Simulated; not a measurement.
A set of 12 reactions (redistribution), with CCSD(T)/CBS values in kJ/mol:

```tsv
reaction	ΔE
`CB(C)N[SiH3]` + `[OH][SnH2][F]` → `CB(C)F` + `[OH][SnH2][NH][SiH3]`	21.1
`[NH2][Ti]([OH])([Cl])[Cl]` + `Cl[SiH2][SeH]` → `[OH][Ti]([Cl])([Cl])[Cl]` + `N[SiH2][SeH]`	-30.6
`CO[SiH](F)[O][GeH3]` + `[NH2][Zr]([OH])([F])[F]` → `F[SiH](F)[O][GeH3]` + `C[O][Zr]([NH2])([OH])[F]`	-2.6
`O=CBBr` + `[CH3][Ga]([Br])[Br]` → `CBC=O` + `[Br][Ga]([Br])[Br]`	-34.5
`CB(N)B(O)Cl` + `N[SiH2][SiH3]` → `NB(O)Cl` + `CB(N)[SiH2][SiH3]`	-75.0
`OB(O)O[SiH3]` + `[NH2][Mo]([F])(=[S])=[S]` → `NB(O)O[SiH3]` + `[OH][Mo]([F])(=[S])=[S]`	25.8
`C[O][GeH2][Cl]` + `CB[SiH2][SiH2]Cl` → `C[BH][GeH2][Cl]` + `CO[SiH2][SiH2]Cl`	-64.4
`C#C[SiH2][AlH][SiH3]` + `C[SiH2]B[SiH3]` → `C#C[SiH2][SiH2]C` + `[SiH3][BH][AlH][SiH3]`	17.0
`[NH2][Ti]([OH])([Cl])[Cl]` + `CSC#C[SeH]` → `C[S][Ti]([OH])([Cl])[Cl]` + `NC#C[SeH]`	10.7
`BO[SiH3]` + `O=C=[N][Sn]([F])([F])[F]` → `BO[SiH2]F` + `O=C=[N][SnH]([F])[F]`	-121.6
`[OH][GaH][GaH2]` + `N#C[SiH3]` → `[SiH3][GaH2]` + `N#[C][GaH][OH]`	17.5
`[NH2][GaH][SiH2]O` + `CC[SeH]` → `O[SiH2][SeH]` + `C[CH2][GaH][NH2]`	-89.5
```

Gas-phase electronic energies from the program, PBE0-D4/def2-TZVP geometries. CBS: MP2 limit from def2 TZ/QZ plus the TZ coupled-cluster correction, frozen cores. This one scheme is used for every species. DFT in def2-TZVPP. B3LYP here is the variant with VWN-RPA as its local correlation; programs differ in this. Elements past krypton have def2 core potentials. For Br, Ga, Ge, Mo, Se, Sn, Ti, Zr outer-core shells are correlated without core-valence functions, which leaves a few kJ/mol of doubt a bond. Scalar relativity is left out up to krypton. One conformer a species, not always the lowest.

Task: Give the mean, mean absolute and largest difference (level minus CCSD(T)/CBS, kJ/mol) for: PBE-D4, r2SCAN-D4, B3LYP-D4, ωB97X-V, B2PLYP, PBE, r2SCAN, PBE0, B3LYP, HF/def2-TZVPP, MP2/def2-TZVPP, HF/def2-QZVPP, MP2/def2-QZVPP, CCSD/CBS(def2). (An estimate is asked.)

Result: Computed: 
```csv
level,mean,mean absolute,largest
PBE-D4,2.3,8.4,15.9
r2SCAN-D4,0.0,6.7,16.9
B3LYP-D4,-0.8,4.7,-10.6
ωB97X-V,0.2,3.9,-10.1
B2PLYP,-2.2,3.7,-8.7
PBE,1.8,7.4,13.9
r2SCAN,-0.2,6.4,16.1
PBE0,-0.5,5.5,-10.1
B3LYP,-1.6,5.2,11.1
HF/def2-TZVPP,-6.5,9.1,-38.7
MP2/def2-TZVPP,-1.9,3.7,-7.3
HF/def2-QZVPP,-6.1,8.8,-38.7
MP2/def2-QZVPP,-1.4,2.6,-6.3
CCSD/CBS(def2),-0.5,2.7,-8.5
```

The largest T1 diagnostic in the set is 0.025, for `C[S][Ti]([OH])([Cl])[Cl]` (customary mark 0.02).

CCSD(T)/CBS is a level of theory with its own doubt, and the functionals carry their triple-zeta basis error, so these figures describe this set and don't rank the functionals.

Wall times of runs on species here (4 to 15 atoms): PBE-D4/def2-TZVPP single point (47 runs), 0.7 to 6 s each on 2 to 4 threads, plus one NVIDIA H100 GPU for 3 of the runs; r2SCAN-D4/def2-TZVPP single point (47 runs), 1.4 to 12 s each on 2 to 4 threads, plus one NVIDIA H100 GPU for 3 of the runs; PBE0-D4/def2-TZVP relaxation (47 runs), 4.7 s to 3.1 min each on 2 to 4 threads, plus one NVIDIA H100 GPU for 4 of the runs; PBE0-D4/def2-TZVP vibrational analysis (36 runs), 17 s to 5.1 min each on 2 to 4 threads, plus one NVIDIA H100 GPU for 2 of the runs. They ran on various AMD EPYC, Arm Neoverse and Intel Xeon processors (where recorded). Some hosts and some GPUs were shared with other jobs. The program was a development build.
